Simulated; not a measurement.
The gradient vanishes at this geometry of SiF(OH).

```xyz
4

Si    -0.9391     0.0000     0.4879
F      0.3349     0.0000     1.5248
O     -0.1852     0.0000    -0.9887
H      0.7893     0.0000    -1.0241
```
Charge 0, spin multiplicity 1.

Is this stationary point a minimum or a saddle point for PBE/def2-TZVP, restricted? Give the evidence from the Hessian.

Minimum. Modes (cm⁻¹): 301, 487, 708, 793, 858, 3679.
